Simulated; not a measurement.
`PB1C[SiH2]1` + `[PH2][GaH2]` → `P[PH][GaH2]` + `B1C[SiH2]1`  (cleavage of the P–B bond)

Program: an electronic-structure code. Geometries: PBE0-D4/def2-TZVP. ΔE: electronic, gas phase. CCSD(T)/CBS adds triple-zeta CCSD(T) − MP2 to the extrapolated MP2 energy (def2 sets, frozen cores). For Ga outer-core shells are correlated without core-valence functions, which leaves a few kJ/mol of doubt a bond. Scalar relativity is left out up to krypton. One conformer a species, not always the lowest.

```csv
species,MP2/def2-QZVPP energy (Eh)
`PB1C[SiH2]1`,-696.29321
`[PH2][GaH2]`,-2267.02120
`P[PH][GaH2]`,-2608.52927
`B1C[SiH2]1`,-354.77666
```

Q: Work out ΔE.

A: ΔE = (-2608.52927) + (-354.77666) − (-696.29321) − (-2267.02120) = 0.00848 Eh = +0.23 eV. CCSD(T)/CBS gives +0.26 eV.

Largest T1 diagnostic among the species: 0.017.

Leaving LDA and LC-ωPBE aside and taking each functional with its dispersion term where it has one, the values, not all of them listed here, spread over 0.15 eV, from revPBE-D4 to CAM-B3LYP-D4. LDA lies −0.05 eV from PBE without D4. The D4 term adds −0.05 eV with B3LYP and −0.02 eV with PBE0; it sums over pairs of atoms, weighted by their polarisabilities, and B3LYP, whose exchange is more repulsive, gets the larger term.

B3LYP here is the variant with VWN-RPA as its local correlation; programs differ in this.

Wall times of runs on species here (6 to 10 atoms): MP2/def2-QZVPP single point (4 runs), 12 to 47 s each; PBE0-D4/def2-TZVP relaxation (4 runs), 17 to 79 s each; PBE0-D4/def2-TZVP vibrational analysis (4 runs), 48 s to 4.9 min each. They ran on 2 threads of Arm Neoverse N1 or Arm Neoverse V2. The hosts were shared with other jobs. The program was a development build.
